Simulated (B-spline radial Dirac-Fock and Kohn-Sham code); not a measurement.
**Elastic and transport cross sections of einsteinium for electrons**

Method: relativistic (Dirac) partial waves in the static field of the Dirac-Fock atom with Furness-McCarthy exchange, without polarisation or absorption potentials. Computed with a radial B-spline solver. σ_tr1 and σ_tr2 weight the cross section with 1 − P₁ and 1 − P₂ of cos θ; "backward" is the share scattered beyond 90°.

```
energy (eV)  σ (a₀²)  σ_tr1 (a₀²)  σ_tr2 (a₀²)  σ/σ_tr1  backward (%)
      24100     2.45       0.0619        0.107     39.5          0.67
      28000     2.24       0.0498       0.0883     45.0          0.58
      30000     2.15       0.0450       0.0806     47.8          0.54
      31800     2.08       0.0414       0.0747     50.3          0.51
      44300     1.71       0.0255       0.0480     67.2          0.36
      46700        ?            ?            ?        ?             ?
      47200     1.65       0.0232       0.0441     71.1          0.34
      47500     1.64       0.0230       0.0437     71.5          0.33
      50000     1.60       0.0213       0.0407     74.8          0.32
      55500     1.50       0.0183       0.0354     82.1          0.28
      74000     1.27       0.0120       0.0239      106          0.21
     100000     1.07      0.00768       0.0158      139          0.15
     106000     1.04      0.00705       0.0146      147          0.14
     115000    0.991      0.00625       0.0130      158          0.12
     126000    0.943      0.00547       0.0115      172          0.11
     145000    0.876      0.00445      0.00947      197         0.094
     149000    0.864      0.00428      0.00912      202         0.091
     200000    0.747      0.00278      0.00608      269         0.063
     300000    0.627      0.00154      0.00348      406         0.037
```

**Question.** Fill in the row for 46.7 keV.

**Answer.** σ = 1.66 a₀², σ_tr1 = 0.0236 a₀², σ_tr2 = 0.0447 a₀², σ/σ_tr1 = 70.4, backward 0.34 %. The ratio σ/σ_tr1 is roughly the number of elastic collisions that randomise the direction.
